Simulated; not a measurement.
Start from `F[C@H]1O[C@@H]1Cl` and change one atom or group (the configuration at a centre changes too) to get `F[C@H]1O[C@H]1[SiH3]`.

PBE0-D4/def2-TZVP geometries, multiplicity 1.

```
                                          property  `F[C@H]1O[C@@H]1Cl`
             HOMO energy (ωB97M-V/def2-TZVPP) / eV               -11.00
                LUMO energy (PBE0/def2-TZVPP) / eV                 0.64
    size of the dipole moment (PBE/def2-TZVPP) / D                 0.89
                HOMO energy (PBE0/def2-TZVPP) / eV                -8.71
                 LUMO energy (PBE/def2-TZVPP) / eV                -0.50
size of the dipole moment (ωB97M-V/def2-TZVPP) / D                 1.05
```

(1) What does the change do to each property? (Best estimate.)

Results:

(1) The calculation gave: 
```tsv
property	`F[C@H]1O[C@H]1[SiH3]`	shift
HOMO energy (ωB97M-V/def2-TZVPP) / eV	-10.77	0.23
LUMO energy (PBE0/def2-TZVPP) / eV	0.62	-0.02
size of the dipole moment (PBE/def2-TZVPP) / D	1.86	0.97
HOMO energy (PBE0/def2-TZVPP) / eV	-8.40	0.31
LUMO energy (PBE/def2-TZVPP) / eV	-0.31	0.19
size of the dipole moment (ωB97M-V/def2-TZVPP) / D	2.04	0.99
```

Dipoles are sizes alone; their direction can turn.

Positive LUMOs are unbound, so they and the gaps depend on the basis.

Wall times of runs on species here (7 to 10 atoms): PBE0-D4/def2-TZVPP single point (2 runs), 1.9 to 2.2 s each on 2 to 4 threads; PBE0-D4/def2-TZVP vibrational analysis, 95 s on 2 threads. They ran on Arm Neoverse V2 or Intel Xeon Platinum 8375C. The hosts were shared, and the program was a development build.
